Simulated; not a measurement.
Isomers of C2H2F2, B3LYP-D3(BJ)/def2-TZVP minima; one conformer of each, the lowest of an xTB search, which can miss the lowest at this level.

A: F/C=C/F

B: C=C(F)F

C: F/C=C\F

Run with an electronic-structure code (Gaussian basis) for Hartree–Fock, density functionals and correlated methods.

### Question
Rank these by electronic energy (lowest first), as wB97M-V/def2-TZVPP gives it.

### Answer
B (0.0 kJ/mol), C (43.6 kJ/mol), A (46.2 kJ/mol)

The program is an electronic-structure code.
